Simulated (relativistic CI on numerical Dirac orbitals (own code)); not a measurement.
# Radial parameters of Fr III

Calculated at this level of theory: Dirac-Coulomb-Breit CI, KLI orbitals optimised for each configuration, model QED (radiative potential, 1s self-energy scaled to tabulated hydrogen-like ionisation energies), valence Slater integrals scaled by 0.85, P86 correlation energy added to each configuration (own radial code, finite nucleus).

Slater integrals F^k, G^k are unscaled and averaged over j, outside the closed core [Xe] 4f14 5d10; ζ comes from projecting the Hamiltonian with its Breit term on Σ l·s of the shell.

- 6s2.6p5: ζ(6p) = 27288 cm⁻¹; <r>(6p) = 2.157, <r^2>(6p) = 5.239 (bohr units).
- 6s2.6p4.6d: F^2(6p,6p) = 50493, ζ(6p) = 28540, F^2(6p,6d) = 32322, G^1(6p,6d) = 33191, G^3(6p,6d) = 20957, ζ(6d) = 778.3 cm⁻¹; <r>(6p) = 2.128, <r^2>(6p) = 5.1, <r>(6d) = 3.295, <r^2>(6d) = 12.34 (bohr units).
- 6s2.6p4.6f: F^2(6p,6p) = 51255, ζ(6p) = 29151, F^2(6p,6f) = 9623, G^2(6p,6f) = 6200.9, G^4(6p,6f) = 4476.5, ζ(6f) = 68.113 cm⁻¹; <r>(6p) = 2.104, <r^2>(6p) = 4.974, <r>(6f) = 7.656, <r^2>(6f) = 68.83 (bohr units).

In this model ζ of a weakly bound d, f or g electron outside closed shells comes out too small, for d by up to a factor of two or three and at times with the wrong sign; that of an outer p electron is too small as well.

Correlation outside the listed configurations is missing or only estimated: errors of thousands of cm⁻¹ between configurations and terms are usual at this charge. Rates and lifetimes follow the computed energies and can be off by large factors. The fine structure of a lone outer electron comes out too small, for d and f at times inverted, and misplaced configurations move strength between like terms.

Averages of the first 10 configurations, taken without configuration mixing, which lowers the lowest level and can move excited configurations by several eV; other configurations of the list can lie among them:

| Configuration | Parity | States | Average energy above the lowest level (eV) |
| --- | --- | --- | --- |
| 6s2.6p5 | odd | 6 | 2.0 |
| 6s2.6p4.6d | even | 150 | 18.8 |
| 6s.6p6 | even | 2 | 21.3 |
| 6s2.6p4.6f | odd | 210 | 27.8 |
| 6s2.6p4.7s | even | 30 | 18.2 |
| 6s2.6p4.7p | odd | 90 | 22.0 |
| 6s.6p5.6d | odd | 120 | 37.7 |
| 6s2.6p4.5f | odd | 210 | 23.8 |
| 6s2.6p4.8s | even | 30 | 25.8 |
| 6s2.6p4.7d | even | 150 | 26.3 |

Run time: the run behind this took 2.6 s (wall time) on one thread of Arm Neoverse N1. The host was shared, so the time is rough.
